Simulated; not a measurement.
A set of 12 reactions (substitution), with CCSD(T)/CBS values in kJ/mol:

```json
{"reaction": "`[CH3][SnH2][CH3]` + `C[SiH](O)O` → `CO[SiH](C)O` + `[CH3][SnH3]`", "ΔE": "88.9"}
{"reaction": "`C=C[SiH2][SiH](O)O` + `[NH2][GeH3]` → `C=C[NH][GeH3]` + `O[SiH](O)[SiH3]`", "ΔE": "35.7"}
{"reaction": "`NC1=CS1` + `O[SiH3]` → `[SiH3]OC1=CS1` + NH₃", "ΔE": "28.8"}
{"reaction": "`C[CH](C)[AlH][SH]` + `O[Si]O` → `CO[Si]O` + `C[CH2][AlH][SH]`", "ΔE": "48.1"}
{"reaction": "`O=CSS` + `O=C(S)[SeH]` → `O=C[Se]C(=O)S` + `SS`", "ΔE": "20.6"}
{"reaction": "`CCCCCC` + CH₃OH → `CCCCOC` + `CC`", "ΔE": "24.0"}
{"reaction": "`CO[CH2][ZnH]` + `SB(Cl)Cl` → `CSB(Cl)Cl` + `O[CH2][ZnH]`", "ΔE": "-26.7"}
{"reaction": "`CCCCCCCC` + `CCCCCS` → `CCCCCSCCCCC` + `CCC`", "ΔE": "0.0"}
{"reaction": "`O=C([SiH3])C=[Se]` + `O[SiH2]F` → `O=C([SiH3])O[SiH2]F` + `C=[Se]`", "ΔE": "-11.4"}
{"reaction": "`C/C(F)=[CH]\\[ZnH]` + NH₃ → `C/C(F)=C/N` + `[ZnH2]`", "ΔE": "63.4"}
{"reaction": "`C[SiH2]SS` + `C[S][Hf]([OH])([F])[Cl]` → `C[O][Hf]([F])([Cl])[S]C` + `[SiH3]SS`", "ΔE": "92.4"}
{"reaction": "`CC(C)F` + `C[O][Sn]([OH])([F])[F]` → `C[O][Sn]([F])([F])[O]C` + `CCF`", "ΔE": "80.1"}
```

Isolated molecules relaxed with PBE0-D4/def2-TZVP; ΔE leaves out vibrations. CBS: MP2 limit from def2 TZ/QZ plus the TZ coupled-cluster correction, frozen cores. This one scheme is used for every species. Double bonds are as drawn, so ΔE can hold a change between cis and trans. Functionals use def2-TZVPP. B3LYP here is the variant with VWN-RPA as its local correlation; programs differ in this. Elements past krypton have def2 core potentials. For Ge, Hf, Se, Sn outer-core shells are correlated without core-valence functions, which leaves a few kJ/mol of doubt a bond. Scalar relativity is left out up to krypton. Each species was taken in one conformer, which may not be the lowest.

Problem. Give the mean, mean absolute and largest difference (level minus CCSD(T)/CBS, kJ/mol) for: r2SCAN-D4, PBE0-D4, B3LYP-D4, ωB97X-V, ωB97M-V, r2SCAN, PBE0, B3LYP, HF/def2-TZVPP, MP2/def2-TZVPP, CCSD/def2-TZVPP, CCSD(T)/def2-TZVPP, HF/CBS(def2), CCSD/CBS(def2). (Best estimate.)

Solution. The program gave:
```csv
level,mean,mean absolute,largest
r2SCAN-D4,-4.1,5.1,-10.4
PBE0-D4,-3.7,4.8,-14.1
B3LYP-D4,-6.3,7.0,-15.2
ωB97X-V,-5.0,6.9,-14.9
ωB97M-V,-2.8,4.2,-10.3
r2SCAN,-4.0,5.3,-11.3
PBE0,-3.8,6.5,-14.7
B3LYP,-6.9,10.2,-18.8
HF/def2-TZVPP,-7.8,15.3,-23.4
MP2/def2-TZVPP,1.8,2.5,6.4
CCSD/def2-TZVPP,-2.0,4.3,8.3
CCSD(T)/def2-TZVPP,-1.9,3.3,-7.1
HF/CBS(def2),-7.9,15.5,-23.6
CCSD/CBS(def2),-0.1,1.6,3.5
```

The largest T1 diagnostic in the set is 0.017, for `O=C[Se]C(=O)S` (customary mark 0.02).

CCSD(T)/CBS is a level of theory with its own doubt, and the functionals carry their triple-zeta basis error, so these figures describe this set and don't rank the functionals.

Wall times of runs on species here (3 to 33 atoms): PBE0-D4/def2-TZVPP single point (47 runs), 0.46 to 13 s each on 2 to 11 threads, plus one NVIDIA H100 GPU for 10 of the runs; B97M-V/def2-TZVPP single point (39 runs), 1.2 to 26 s each on 2 to 11 threads, plus one NVIDIA H100 GPU for 6 of the runs; wB97M-V/def2-TZVPP single point (47 runs), 1.9 to 32 s each on 2 to 11 threads, plus one NVIDIA H100 GPU for 10 of the runs; PBE0-D4/def2-TZVP vibrational analysis (34 runs), 7.5 s to 6.4 min each on 2 to 4 threads, plus one NVIDIA H100 GPU for 3 of the runs. They ran on various AMD EPYC, Arm Neoverse and Intel Xeon processors (where recorded). Some hosts and some GPUs were shared, and the program was a development build.
